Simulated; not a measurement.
Input:

Input:
```yaml
crystal:
  periodic: [false, false, false]
  atoms:
    - {symbol: Ta, position_ang: [-0.00000000, -0.00000000, -0.13332908]}
    - {symbol: C, position_ang: [0.00000000, 0.00000000, 1.62217045]}
basis:
  gaussian:
    orbitals: def2-TZVPD
hamiltonian:
  xc: {name: SVWN5}
magnetization: {spin_polarized: true, initial_magnetization: 1}
output: {forces: true}
```

What final total energy does it print?

-94.41300 Eh (SVWN5/def2-TZVPD). The basis has 80 functions.

The spin state was set by rule; other spins were not relaxed.
